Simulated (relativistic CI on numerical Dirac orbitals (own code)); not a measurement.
# Electric-dipole transitions in Rg86+

These numbers are calculated, not measured: Dirac-Coulomb-Breit CI, separate exchange-only KLI orbitals for each configuration, a model potential for QED, unscaled Slater integrals (own radial code, finite nucleus).

CI space (outside the closed core [Ne]): 3s2 3p6 3d7, 3s2 3p5 3d8, 3s2 3p4 3d9, 3s 3p6 3d8, 3p6 3d9, 3s2 3p6 3d6 4s, 3s 3p5 3d9, 3s2 3p6 3d6 4p, 3s2 3p6 3d6 4d, 3s2 3p4 3d8 4s, 3s2 3p5 3d7 4s, 3s2 3p6 3d6 4f, 3s2 3p6 3d5 4s2, 3s2 3p4 3d8 4p, 3s2 3p5 3d7 4p, 3s2 3p4 3d8 4d, 3s2 3p6 3d5 4s 4p, 3s 3p5 3d8 4s, 3s2 3p6 3d5 4s 4d, 3s2 3p5 3d7 4d, 3s2 3p6 3d6 5s, 3s2 3p6 3d5 4p2, 3s2 3p5 3d6 4s2, 3s2 3p5 3d7 4f, 3s2 3p6 3d6 5p, 3s 3p6 3d7 4s, 3s2 3p6 3d6 5d, 3s2 3p6 3d6 5f, 3s 3p5 3d8 4d, 3s 3p6 3d7 4p, 3p6 3d8 4s, 3s2 3p5 3d7 5s, 3p6 3d8 4p, 3p6 3d7 4s2. Levels of other configurations are missing.

| λ vac (nm) | Lower | Upper | A (s⁻¹) | log gf | S velocity/length |
| --- | --- | --- | --- | --- | --- |
| 0.23627 | 3s2 3p6 3d7 2H_11/2 [7] | 3s2 3p5 3d7 4s 2G°_9/2 [347] | 1.61e+14 | 0.13 | 0.99 |
| 0.23685 | 3s2 3p6 3d7 4F_9/2 [1] | 3s2 3p5 3d7 4s 4D°_7/2 [198] | 1.92e+14 | 0.11 | 0.98 |
| 0.23695 | 3s2 3p6 3d7 2H_11/2 [7] | 3s2 3p5 3d7 4s 4G°_11/2 [340] | 9.58e+13 | -0.01 | 0.99 |
| 0.23725 | 3s2 3p6 3d7 4F_9/2 [1] | 3s2 3p5 3d7 4s 4F°_9/2 [194] | 1.28e+14 | 0.03 | 0.98 |
| 0.23798 | 3s2 3p6 3d7 2D_5/2 [3] | 3s2 3p5 3d7 4s 2D°_5/2 [201] | 1.20e+14 | -0.21 | 0.98 |
| 0.23827 | 3s2 3p6 3d7 4F_9/2 [5] | 3s2 3p5 3d7 4s 2G°_9/2 [319] | 1.36e+14 | 0.06 | 0.98 |
| 0.23846 | 3s2 3p6 3d7 2H_11/2 [7] | 3s2 3p5 3d7 4s 2H°_11/2 [325] | 1.62e+14 | 0.22 | 0.98 |
| 0.23925 | 3s2 3p6 3d7 2F_7/2 [10] | 3s2 3p5 3d7 4s 2G°_9/2 [324] | 1.33e+14 | 0.06 | 0.98 |
| 0.23935 | 3s2 3p6 3d7 4F_9/2 [1] | 3s2 3p5 3d7 4s 2G°_9/2 [186] | 1.37e+14 | 0.07 | 0.98 |
| 0.23944 | 3s2 3p6 3d7 4P_5/2 [8] | 3s2 3p5 3d7 4s 4D°_7/2 [311] | 1.74e+14 | 0.08 | 0.98 |
| 0.23946 | 3s2 3p6 3d7 4F_7/2 [4] | 3s2 3p5 3d7 4s 4G°_9/2 [299] | 9.29e+13 | -0.10 | 0.98 |
| 0.23950 | 3s2 3p6 3d7 2H_11/2 [7] | 3s2 3p5 3d7 4s 2I°_13/2 [308] | 1.78e+14 | 0.33 | 0.98 |
| 0.23972 | 3s2 3p6 3d7 2D_5/2 [3] | 3s2 3p5 3d7 4s 2F°_7/2 [192] | 1.66e+14 | 0.06 | 0.98 |
| 0.23981 | 3s2 3p6 3d7 4F_7/2 [4] | 3s2 3p5 3d7 4s 4G°_9/2 [297] | 1.05e+14 | -0.04 | 0.98 |
| 0.23982 | 3s2 3p6 3d7 4F_9/2 [1] | 3s2 3p5 3d7 4s 4G°_11/2 [182] | 1.15e+14 | 0.08 | 0.98 |
| 0.23991 | 3s2 3p6 3d7 4F_9/2 [5] | 3s2 3p5 3d7 4s 4G°_11/2 [298] | 1.54e+14 | 0.20 | 0.98 |
| 0.24012 | 3s2 3p6 3d7 4F_9/2 [1] | 3s2 3p5 3d7 4s 4G°_11/2 [181] | 1.21e+14 | 0.10 | 0.98 |
| 0.24032 | 3s2 3p6 3d7 2P_3/2 [2] | 3s2 3p5 3d7 4s 2D°_5/2 [187] | 1.10e+14 | -0.24 | 0.98 |
| 0.25865 | 3s2 3p6 3d7 4F_9/2 [1] | 3s2 3p6 3d6 4p 2H°_11/2 [131] | 8.38e+13 | 0.00 | 0.99 |
| 0.25872 | 3s2 3p6 3d7 4F_9/2 [1] | 3s2 3p6 3d6 4p 4F°_9/2 [130] | 7.50e+13 | -0.12 | 0.99 |
| 0.25907 | 3s2 3p6 3d7 2H_11/2 [7] | 3s2 3p6 3d6 4p 2H°_11/2 [214] | 9.44e+13 | 0.06 | 0.99 |
| 0.25912 | 3s2 3p6 3d7 4F_9/2 [1] | 3s2 3p6 3d6 4p 4D°_7/2 [125] | 6.32e+13 | -0.29 | 0.99 |
| 0.37457 | 3s2 3p6 3d7 2H_9/2 [15] | 3s2 3p5 3d8 2F°_7/2 [81] | 1.36e+14 | 0.36 | 0.99 |
| 0.37607 | 3s2 3p6 3d7 2G_7/2 [16] | 3s2 3p5 3d8 2D°_5/2 [79] | 1.20e+14 | 0.18 | 1.00 |
| 0.37685 | 3s2 3p6 3d7 4F_9/2 [5] | 3s2 3p5 3d8 2G°_9/2 [61] | 6.18e+13 | 0.12 | 1.00 |
| 0.37687 | 3s2 3p5 3d8 2G°_9/2 [39] | 3s2 3p4 3d9 2F_7/2 [150] | 1.69e+14 | 0.46 | 0.91 |
| 0.37753 | 3s2 3p6 3d7 4F_7/2 [4] | 3s2 3p5 3d8 4D°_7/2 [60] | 5.77e+13 | -0.01 | 1.00 |
| 0.37785 | 3s2 3p5 3d8 2H°_11/2 [32] | 3s2 3p4 3d9 2G_9/2 [146] | 1.99e+14 | 0.63 | 0.91 |
| 0.37828 | 3s2 3p6 3d7 2H_11/2 [7] | 3s2 3p5 3d8 2G°_9/2 [61] | 1.39e+14 | 0.47 | 0.99 |
| 0.37843 | 3s2 3p6 3d7 4F_9/2 [5] | 3s2 3p5 3d8 4D°_7/2 [60] | 5.69e+13 | -0.01 | 1.00 |
| 0.37860 | 3s2 3p6 3d7 2F_7/2 [10] | 3s2 3p5 3d8 2F°_5/2 [63] | 1.12e+14 | 0.16 | 1.00 |
| 0.38015 | 3s2 3p6 3d7 4P_5/2 [8] | 3s2 3p5 3d8 4D°_7/2 [60] | 7.07e+13 | 0.09 | 1.01 |
| 0.38079 | 3s2 3p6 3d7 2H_9/2 [15] | 3s2 3p5 3d8 2H°_9/2 [75] | 8.30e+13 | 0.26 | 1.00 |
| 0.39703 | 3s2 3p5 3d8 2F°_7/2 [21] | 3s 3p6 3d8 2D_5/2 [76] | 1.17e+14 | 0.22 | 0.92 |
| 0.39727 | 3s2 3p5 3d8 4G°_11/2 [19] | 3s 3p6 3d8 4F_9/2 [69] | 1.48e+14 | 0.55 | 0.91 |
| 1.0527 | 3s2 3p6 3d6 4s 4F_9/2 [65] | 3s2 3p6 3d6 4p 4G°_11/2 [233] | 2.64e+13 | 0.72 | 1.03 |
| 1.0568 | 3s2 3p6 3d6 4s 4H_13/2 [92] | 3s2 3p6 3d6 4p 4I°_15/2 [385] | 2.52e+13 | 0.83 | 1.05 |
| 1.0908 | 3s2 3p6 3d7 4F_9/2 [1] | 3s2 3p5 3d8 2F°_7/2 [24] | 1.29e+13 | 0.26 | 0.98 |
| 1.0982 | 3s2 3p6 3d7 4F_7/2 [4] | 3s2 3p5 3d8 2D°_5/2 [37] | 6.29e+12 | -0.17 | 0.98 |
| 1.1026 | 3s2 3p6 3d7 4F_9/2 [5] | 3s2 3p5 3d8 2G°_7/2 [38] | 1.03e+13 | 0.18 | 0.97 |
| 1.1073 | 3s2 3p6 3d7 2D_5/2 [3] | 3s2 3p5 3d8 2P°_3/2 [27] | 9.66e+12 | -0.15 | 0.99 |
| 1.1097 | 3s2 3p6 3d7 2H_11/2 [7] | 3s2 3p5 3d8 2G°_9/2 [39] | 1.05e+13 | 0.29 | 0.97 |
| 1.1135 | 3s2 3p5 3d8 2F°_7/2 [24] | 3s2 3p4 3d9 2D_5/2 [54] | 1.65e+13 | 0.27 | 0.80 |
| 1.1240 | 3s2 3p6 3d7 2D_5/2 [3] | 3s2 3p5 3d8 2D°_5/2 [26] | 6.63e+12 | -0.12 | 1.00 |
| 1.1368 | 3s2 3p6 3d7 4F_9/2 [1] | 3s2 3p5 3d8 4F°_9/2 [22] | 6.54e+12 | 0.10 | 0.99 |

Terms are leading LS components. Brackets give the number of a level in order of energy, since labels repeat. The list gives strong lines, with weight on those to low levels, among the lowest 400 of 9845 levels, so that lines to higher ones, which can be the strongest, are missing. Levels whose partners in the same complex of configurations lie outside the list can be far off, and so can their lines. Rates are taken at the computed energies, electric ones in the length gauge. A velocity-to-length ratio far from 1 marks an uncertain rate.

At this charge energies of transitions that change n are usually good to better than 1 %, and those within a shell (Δn = 0) to a few per cent.

LS names give the leading component of a level, which can be under half, so a name can repeat, a term be missing and a line seem to break the LS rules.

The run behind this took 7.5 s of wall time on one thread (processor not recorded).
